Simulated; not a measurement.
All-electron atom: No LXXIX in [Ar] 3d6. Method: non-relativistic Kohn-Sham, TPSS, spin-polarised, spherical densities, point nucleus; open shells are filled with parallel spins first (spin-orbit coupling, left out, can overturn this in heavy ions); meta-GGA in the generalised Kohn-Sham scheme; relativity is left out, which matters for an element this heavy; computed with a radial shooting solver on a logarithmic mesh with Libxc functionals.

Radial electron density D(r) = 4 pi r^2 rho(r):

r (bohr),D(r) (e/bohr),spin D(r)
0.001054,8.614,-0.000298
0.001308,12.60,-0.000435
0.001637,18.44,-0.000635
0.002031,26.21,-0.000900
0.002521,36.55,-0.00125
0.003129,49.75,-0.00168
0.003883,65.77,-0.00217
0.004858,84.55,-0.00263
0.006029,103.0,-0.00274
0.007483,119.0,-0.00170
0.009287,129.4,0.00285
0.01153,132.0,0.0177
0.01442,127.5,0.0651
0.0179,122.1,0.197
0.02221,124.5,0.554
0.02757,140.3,1.44
0.03449,164.8,3.57
0.0428,177.8,7.72
0.05312,165.4,14.8
0.06593,135.9,24.4
0.08183,118.0,33.7
0.1024,123.8,37.4
0.1271,123.6,31.3
0.1577,89.98,18.8
0.1957,41.55,7.47
0.2429,10.96,1.78
0.3039,1.350,0.207
0.3771,0.07740,0.0117
0.4681,0.001611,0.000250

D(r) has 3 maxima, at r = 0.0111, 0.0431, 0.115 bohr, and minima at 0.0192, 0.0852 bohr, inside which lie 1.94, 11.60 electrons.

Time and hardware: the calculation behind this took 0.12 s of wall time on one thread (processor not recorded).
